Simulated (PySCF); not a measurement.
Intended: CHAlFNO$_{2}$, singlet, geometry from GFN2-xTB (such geometries of metal compounds can be far from the true shape), HF/6-31G, IEF-PCM(water) (PySCF).

The PySCF input:
```python
from pyscf import gto, scf, solvent

mol = gto.Mole()
mol.atom = '''
    Al   -0.02730060   -0.83826143    0.39221158
    F    -1.48632784   -1.55279456    0.15282144
    N     0.19648910    0.78527448   -0.29912443
    C     0.11475895    1.84469120   -0.84125715
    O     0.07862349    2.87773679   -1.35248887
    O     1.13710647   -1.60871957    1.22800852
    H     1.94204128   -1.84465675    1.66311314
'''
mol.basis = '6-31g'
mol.verbose = 4
mol.build()

mf = scf.RHF(mol)
mf = mf.PCM()
mf.with_solvent.method = 'IEF-PCM'
mf.with_solvent.eps = 1.78
mf.kernel()
```

The log (banner, timings and long lists left out):

```
PySCF version 2.14.0

[INPUT] verbose = 4
[INPUT] num. atoms = 7
[INPUT] num. electrons = 52
[INPUT] charge = 0
[INPUT] spin (= nelec alpha-beta = 2S) = 0
[INPUT] symmetry False subgroup None
[INPUT] Mole.unit = angstrom
[INPUT] Symbol           X                Y                Z      unit          X                Y                Z       unit  Magmom
[INPUT]  1 Al    -0.027300600000  -0.838261430000   0.392211580000 AA   -0.051590657036  -1.584084523486   0.741172469083 Bohr   0.0
[INPUT]  2 F     -1.486327840000  -1.552794560000   0.152821440000 AA   -2.808752548916  -2.934356446115   0.288790667562 Bohr   0.0
[INPUT]  3 N      0.196489100000   0.785274480000  -0.299124430000 AA    0.371310585462   1.483953699810  -0.565263249867 Bohr   0.0
[INPUT]  4 C      0.114758950000   1.844691200000  -0.841257150000 AA    0.216862985843   3.485961152395  -1.589745613832 Bohr   0.0
[INPUT]  5 O      0.078623490000   2.877736790000  -1.352488870000 AA    0.148576863057   5.438134391685  -2.555833550822 Bohr   0.0
[INPUT]  6 O      1.137106470000  -1.608719570000   1.228008520000 AA    2.148819802771  -3.040039398528   2.320599781432 Bohr   0.0
[INPUT]  7 H      1.942041280000  -1.844656750000   1.663113140000 AA    3.669926141800  -3.485896051330   3.142828348765 Bohr   0.0

nuclear repulsion = 252.446837667626
number of shells = 34
number of NR pGTOs = 160
number of NR cGTOs = 60
basis = 6-31g
ecp = {}

******** <class 'pyscf.solvent._attach_solvent.PCMRHF'> ********
method = PCMRHF
initial guess = minao
damping factor = 0
level_shift factor = 0
DIIS = <class 'pyscf.scf.diis.CDIIS'>
diis_start_cycle = 1
diis_space = 8
diis_damp = 0
SCF conv_tol = 1e-09
SCF conv_tol_grad = None
SCF max_cycles = 50
direct_scf = True
direct_scf_tol = 1e-13
******** <class 'pyscf.solvent.pcm.PCM'> (In testing) ********

WARN: PCM is an experimental feature. It is still in testing.
Features and APIs may be changed in the future.

lebedev_order = 29 (302 grids per sphere)
eps = 1.78
frozen = False
Set gradient conv threshold to 3.16228e-05
Initial guess from minao.
PCM E_diel = -0.000279294832230595
Solvent Energy = -0.000279294832230595
init E= -584.881175016259
  HOMO = -0.351736131418911  LUMO = -0.0273751748155036  gap/eV = 8.82631
PCM E_diel = -0.0114682121812267
Solvent Energy = -0.0114682121812267
cycle= 1 E= -583.8561776667  delta_E= 1.02  |g|= 0.882  |ddm|=  2.9
  HOMO = -0.431448902004555  LUMO = 0.0891451932040186  gap/eV = 14.16609
PCM E_diel = -0.00594129021701106
Solvent Energy = -0.00594129021701106
cycle= 2 E= -583.957527558839  delta_E= -0.101  |g|= 0.584  |ddm|= 1.06
  HOMO = -0.454322142463748  LUMO = 0.0885228789724208  gap/eV = 14.77157
PCM E_diel = -0.00800131769943702
Solvent Energy = -0.00800131769943702
cycle= 3 E= -584.017942584952  delta_E= -0.0604  |g|= 0.075  |ddm|= 0.403
  HOMO = -0.449746134605593  LUMO = 0.0876508940258787  gap/eV = 14.62332
PCM E_diel = -0.00756490797431449
Solvent Energy = -0.00756490797431449
cycle= 4 E= -584.019125916734  delta_E= -0.00118  |g|= 0.0357  |ddm|= 0.0911
  HOMO = -0.446945568627621  LUMO = 0.0901552203781355  gap/eV = 14.61526
PCM E_diel = -0.00769390744314089
Solvent Energy = -0.00769390744314089
cycle= 5 E= -584.019417252925  delta_E= -0.000291  |g|= 0.00484  |ddm|= 0.0348
  HOMO = -0.448394820248173  LUMO = 0.0898268416347121  gap/eV = 14.64576
PCM E_diel = -0.00769219932974247
Solvent Energy = -0.00769219932974247
cycle= 6 E= -584.019425598432  delta_E= -8.35e-06  |g|= 0.00132  |ddm|= 0.00635
  HOMO = -0.448098711029284  LUMO = 0.0897176020906514  gap/eV = 14.63473
PCM E_diel = -0.00769483890778015
Solvent Energy = -0.00769483890778015
cycle= 7 E= -584.019426609723  delta_E= -1.01e-06  |g|= 0.000402  |ddm|= 0.00278
  HOMO = -0.448102741127135  LUMO = 0.0897102737034081  gap/eV = 14.63464
PCM E_diel = -0.00769425391910084
Solvent Energy = -0.00769425391910084
cycle= 8 E= -584.019426692078  delta_E= -8.24e-08  |g|= 0.000175  |ddm|= 0.00068
  HOMO = -0.448096326706639  LUMO = 0.0897171410179918  gap/eV = 14.63465
PCM E_diel = -0.00769421505772103
Solvent Energy = -0.00769421505772103
cycle= 9 E= -584.019426712052  delta_E= -2e-08  |g|= 6.73e-05  |ddm|= 0.000299
  HOMO = -0.448095158254675  LUMO = 0.0897184415992442  gap/eV = 14.63465
PCM E_diel = -0.00769410531052234
Solvent Energy = -0.00769410531052234
cycle= 10 E= -584.019426718451  delta_E= -6.4e-09  |g|= 2.47e-05  |ddm|= 0.000218
  HOMO = -0.448096650363684  LUMO = 0.0897179475472956  gap/eV = 14.63468
PCM E_diel = -0.0076940729813221
Solvent Energy = -0.0076940729813221
cycle= 11 E= -584.019426719408  delta_E= -9.57e-10  |g|= 6.19e-06  |ddm|= 9.76e-05
  HOMO = -0.448096645872614  LUMO = 0.0897179238636125  gap/eV = 14.63468
PCM E_diel = -0.00769408952461034
Solvent Energy = -0.00769408952461034
Extra cycle  E= -584.019426719438  delta_E= -3.02e-11  |g|= 3.83e-06  |ddm|= 1.04e-05
converged SCF energy = -584.019426719438
```

### Question
What went wrong, and how is it mended?

### Answer
The optical dielectric constant of water was typed for the static one. The run ends without an error, but with the wrong result: -584.01943 Eh against -584.03412 Eh for the correct input (9.22 kcal/mol). Mend: 78.3553.
```diff
 mf.with_solvent.method = 'IEF-PCM'
-mf.with_solvent.eps = 1.78
+mf.with_solvent.eps = 78.3553
 mf.kernel()
```
